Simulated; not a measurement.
All-electron atom: Cu2+ in [Ar] 3d9 (the NIST ground configuration). All-electron calculation, scalar-relativistic Kohn-Sham, revPBE, spin-unpolarised, spherical densities, finite nucleus; Fermi nuclear charge, rms radius 3.8823 fm. Program: a radial shooting solver on a logarithmic mesh with Libxc functionals.

Radial electron density D(r) = 4 pi r^2 rho(r):

r (bohr),D(r) (e/bohr)
0.006531,6.663
0.007423,8.126
0.00837,9.725
0.009437,11.56
0.01064,13.63
0.012,15.94
0.01353,18.45
0.01525,21.12
0.0172,23.88
0.01954,26.81
0.02204,29.41
0.02484,31.71
0.02801,33.56
0.03158,34.80
0.03561,35.31
0.04015,35.06
0.04527,34.09
0.05145,32.46
0.05801,30.69
0.06541,29.10
0.07375,28.12
0.08315,28.13
0.09375,29.33
0.1057,31.64
0.1192,34.63
0.1355,37.79
0.1527,39.81
0.1722,40.12
0.1942,38.31
0.2189,34.51
0.2468,29.44
0.2783,24.24
0.3138,20.12
0.3566,17.86
0.4021,17.90
0.4533,19.41
0.5111,21.31
0.5763,22.47
0.6498,22.18
0.7326,20.32
0.826,17.27
0.9388,13.43
1.059,9.921
1.193,6.928
1.346,4.610
1.517,2.943
1.711,1.809
1.929,1.070
2.175,0.6032
2.472,0.3066
2.787,0.1501
3.142,0.06665
3.543,0.02620

D(r) has 3 maxima, at r = 0.0365, 0.165, 0.600 bohr, and minima at 0.0780, 0.377 bohr, inside which lie 2.09, 10.85 electrons.

The calculation behind this took 0.07 s (wall time) on one thread (processor not recorded).
